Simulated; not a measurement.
Md LXXIII, 29 electrons, occupied as [Ar] 3d10 4s1. All-electron calculation, Dirac Kohn-Sham, relativistic LDA (MacDonald-Vosko exchange, VWN5 correlation), spin-unpolarised, spherical densities, finite nucleus; Fermi nuclear charge, rms radius 5.89 fm (estimated from 0.836 A^(1/3) + 0.57 fm). Program: a radial shooting solver on a logarithmic mesh with Libxc functionals.

Spin-orbit splittings of the eigenvalues, e(l+1/2) - e(l-1/2), with zeta = 2 splitting/(2l+1) and mean radii in bohr:

shell	occ.	splitting (eV)	zeta (eV)	<r> j=l-1/2	<r> j=l+1/2
2p	6	6088	4059	0.03890	0.05028
3p	6	1508	1005	0.1168	0.1357
3d	10	296.3	118.5	0.1159	0.1213

Run time: the run behind this needed 0.06 s on one thread (processor not recorded).
